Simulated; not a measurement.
Reaction (formal exchange of groups at the Si–C bond): `CC[SiH2]SC` + `NCC[SiH2]N` → `CS[SiH2][SiH2]N` + `CCCCN`

Isolated molecules relaxed with PBE0-D4/def2-TZVP; ΔE leaves out vibrations. CBS: MP2 limit from def2 TZ/QZ plus the TZ coupled-cluster correction, frozen cores. Functionals use def2-TZVPP. Each species was taken in one conformer, which may not be the lowest.

`CC[SiH2]SC`:

Cartesian coordinates in Å:
```
C -1.231 -1.533 0.622
C -0.336 -0.444 1.204
Si 1.296 -0.239 0.305
S 1.052 0.206 -1.765
C 0.224 1.817 -1.630
H -2.175 -1.611 1.166
H -0.744 -2.511 0.664
H -1.463 -1.334 -0.427
H -0.101 -0.653 2.254
H -0.853 0.522 1.204
H 2.073 -1.507 0.324
H 2.084 0.845 0.958
H 0.820 2.515 -1.042
H 0.124 2.208 -2.643
H -0.770 1.718 -1.194
```

`NCC[SiH2]N`:

Cartesian coordinates in Å:
```
N -0.030 2.092 -1.469
C -0.389 1.081 -0.483
C 0.809 0.224 -0.120
Si 0.481 -1.034 1.234
N -0.722 -2.220 0.910
H -0.839 2.641 -1.732
H 0.311 1.647 -2.314
H -0.746 1.605 0.411
H -1.213 0.426 -0.810
H 1.169 -0.312 -1.009
H 1.635 0.870 0.202
H 0.036 -0.300 2.451
H 1.755 -1.756 1.504
H -1.701 -1.993 0.963
H -0.554 -2.971 0.262
```

`CS[SiH2][SiH2]N`:

```xyz
14

C    -1.101   -1.691   -0.890
S     0.711   -1.630   -0.982
Si    0.988    0.487   -1.151
Si    0.110    1.476    0.785
N     0.555    0.394    2.039
H    -1.377   -2.740   -0.794
H    -1.475   -1.147   -0.022
H    -1.552   -1.290   -1.798
H     0.341    1.003   -2.392
H     2.459    0.668   -1.259
H     0.678    2.832    1.029
H    -1.364    1.679    0.617
H     0.722   -0.574    1.816
H     0.305    0.531    3.004
```

`CCCCN`:

```xyz
16

C     0.614    0.269   -1.791
C    -0.568   -0.332   -1.050
C    -0.907    0.387    0.250
C     0.199    0.369    1.294
N     0.575   -0.996    1.633
H     1.540    0.162   -1.221
H     0.462    1.336   -1.985
H     0.767   -0.224   -2.754
H    -0.360   -1.383   -0.831
H    -1.451   -0.313   -1.696
H    -1.808   -0.063    0.686
H    -1.162    1.432    0.039
H     1.087    0.870    0.897
H    -0.130    0.964    2.160
H     1.342   -1.005    2.292
H    -0.200   -1.475    2.076
```

```csv
level,ΔE (kcal/mol)
PBE-D4,5.1
B2PLYP,8.4
r2SCAN,7.3
SCS-MP2/def2-TZVPP,8.8
CCSD(T)/def2-TZVPP,7.4
MP2/def2-QZVPP,9.2
SCS-MP2/def2-QZVPP,9.0
MP2/CBS(def2),9.2
```

**Question.** What does CCSD(T)/CBS give? (Best estimate.)

**Answer.** The calculation gave: +7.6 kcal/mol. The listed levels differ from it by -2.5, 0.8, -0.3, 1.2, -0.2, 1.6, 1.4, 1.6 kcal/mol.

Largest T1 diagnostic among the species: 0.011.

The D4 term adds −1.1 kcal/mol with B3LYP and −0.6 kcal/mol with PBE0; it sums over pairs of atoms, weighted by their polarisabilities, and B3LYP, whose exchange is more repulsive, gets the larger term.

B3LYP here is the variant with VWN-RPA as its local correlation; programs differ in this.

CCSD(T)/CBS has its own doubt, a few kJ/mol and more with outer-core shells, so smaller differences from it don't rank the levels.

Wall times of runs on species here (14 to 16 atoms): PBE0-D4/def2-TZVPP single point (4 runs), 1.9 to 4 s each on 2 to 4 threads, plus one NVIDIA H100 GPU for 2 of the runs; PBE-D4/def2-TZVPP single point (4 runs), 1.8 to 3.6 s each on 2 to 4 threads, plus one NVIDIA H100 GPU for 2 of the runs; MP2/def2-QZVPP single point (4 runs), 5.5 to 42 s each on 2 to 4 threads, plus one NVIDIA H100 GPU for 2 of the runs; PBE0-D4/def2-TZVP relaxation (4 runs), 16 to 92 s each on 2 to 4 threads, plus one NVIDIA H100 GPU for 2 of the runs; CCSD(T)/def2-TZVPP single point (4 runs), 6.5 s to 18 min each on 2 to 4 threads, plus one NVIDIA H100 GPU for 2 of the runs. They ran on various AMD EPYC, Arm Neoverse and Intel Xeon processors. The hosts and some GPUs were shared with other jobs. The program was a development build.
